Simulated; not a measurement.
Program: an electronic-structure code. Geometries: PBE0-D4/def2-TZVP. ΔE: electronic, gas phase. CCSD(T)/CBS is the MP2 limit (def2-TZVPP, def2-QZVPP) plus CCSD(T) − MP2 in def2-TZVPP, frozen cores. DFT in def2-TZVPP. B3LYP here is the variant with VWN-RPA as its local correlation; programs differ in this. One conformer a species, not always the lowest.

Reaction (formal exchange of groups at a C–S bond): `C=CSC(F)(F)F` + `CCOC=O` → `C=CC(=O)OCC` + `FC(F)(F)S`

Problem. Is it downhill or uphill in electronic energy at CCSD(T)/CBS, and by how much? (Estimate.)

Solution. Computed: Downhill: ΔE = -34.1 kJ/mol.

Problem. What do these levels give: PBE-D4, r2SCAN-D4, PBE0-D4, B3LYP-D4, ωB97M-V, PBE, B3LYP, HF/def2-TZVPP, MP2/def2-TZVPP, SCS-MP2/def2-TZVPP, CCSD(T)/def2-TZVPP, MP2/def2-QZVPP? (An estimate is asked.)

Solution. The calculation gave: PBE-D4 -26.7, r2SCAN-D4 -31.2, PBE0-D4 -32.5, B3LYP-D4 -32.0, ωB97M-V -35.2, PBE -28.1, B3LYP -34.6, HF/def2-TZVPP -47.0, MP2/def2-TZVPP -32.9, SCS-MP2/def2-TZVPP -34.2, CCSD(T)/def2-TZVPP -36.2, MP2/def2-QZVPP -31.6 kJ/mol.

Largest T1 diagnostic among the species: 0.014.

In def2-TZVPP, CCSD(T) changes the Hartree–Fock value by +10.8 kJ/mol (the triples alone add +2.2 kJ/mol) and MP2 changes it by +14.1 kJ/mol. From PBE to PBE0 (25 % exact exchange), in def2-TZVPP and without D4, ΔE moves by −5.6 kJ/mol.

Wall-clock times of runs on species here (6 to 15 atoms): PBE0-D4/def2-TZVPP single point (4 runs), 1.4 to 8.5 s each on 2 to 4 threads, plus one NVIDIA H100 GPU for one of the runs; PBE0-D4/def2-TZVP vibrational analysis, 49 s on 2 threads. They ran on AMD EPYC 7R13 or Arm Neoverse V2 (where recorded). Some hosts and some GPUs were shared, and the program was a development build.
